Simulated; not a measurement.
`C[O][Mo](=[S])(=[S])[Cl]` + `N[SiH](O)[SiH3]` → `[OH][Mo](=[S])(=[S])[Cl]` + `CO[SiH](N)[SiH3]`  (redistribution)

Isolated molecules relaxed with PBE0-D4/def2-TZVP; ΔE leaves out vibrations. CCSD(T)/CBS adds triple-zeta CCSD(T) − MP2 to the extrapolated MP2 energy (def2 sets, frozen cores). Functionals use def2-TZVPP. Elements past krypton have def2 core potentials. For Mo outer-core shells are correlated without core-valence functions, which leaves a few kJ/mol of doubt a bond. Each species was taken in one conformer, which may not be the lowest.

| level | ΔE (kJ/mol) | difference from CCSD(T)/CBS |
| --- | --- | --- |
| PBE-D4 | 16.3 | -2.4 |
| PBE | 17.1 | -1.6 |
| r2SCAN | 16.7 | -2.0 |
| HF/def2-TZVPP | 17.9 | -0.8 |
| MP2/def2-TZVPP | 23.1 | 4.4 |
| SCS-MP2/def2-TZVPP | 20.9 | 2.2 |
| CCSD/def2-TZVPP | 16.5 | -2.2 |
| CCSD(T)/def2-TZVPP | 18.1 | -0.6 |
| HF/def2-QZVPP | 18.2 | -0.5 |
| MP2/def2-QZVPP | 23.5 | 4.8 |
| CCSD(T)/CBS | 18.7 | 0 |

Largest T1 diagnostic among the species: 0.024, so the coupled-cluster value is less sure than usual.

CCSD(T)/CBS has its own doubt, a few kJ/mol and more with outer-core shells, so smaller differences from it don't rank the levels.

Wall-clock times of runs on species here: CCSD(T)/def2-TZVPP single point (4 runs), 3.6 s to 3.4 min each. They ran on 2 to 4 threads of various AMD EPYC, Arm Neoverse and Intel Xeon processors, plus one NVIDIA H100 GPU for one of the runs. Shared hosts and GPUs; development build.
